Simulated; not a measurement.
The input (input.yaml):

```yaml
crystal:
  periodic: [false, false, false]
  atoms:
    - { symbol: Si, position_ang: [-0.084877, -0.018274, 0.121083] }
    - { symbol: "N", position_ang: [0.16852, -0.109212, 1.976393] }
    - { symbol: H, position_ang: [-0.680755, -0.127277, 2.518297] }
    - { symbol: H, position_ang: [0.795838, 0.573796, 2.370113] }
    - { symbol: H, position_ang: [1.227106, 0.203374, -0.497665] }
    - { symbol: H, position_ang: [-0.880389, 1.230559, -0.020065] }
    - { symbol: O, position_ang: [-1.128384, -1.193425, -0.370606] }
    - { symbol: H, position_ang: [-0.712538, -2.040859, -0.237772] }
    - { symbol: F, position_ang: [0.970823, -1.954429, 0.84517] }
    - { symbol: H, position_ang: [0.636156, -1.100454, 1.834052] }
basis:
  gaussian: { orbitals: cc-pVDZ }
hamiltonian:
  xc: hf
phonons: {}
```

Run as:

```bash
$ dft run input.yaml --threads 1 --pin off --max-ram 2048MiB --backend cpu --events-out ev --progress --plain --runs-dir out
```

Hardware: 1 thread of Arm Neoverse V1, with other jobs on the host.

Task: Roughly how long does this run take, and how much memory?

Result: 86 s, with a peak of 0.16 GiB, for 0 ionic steps.
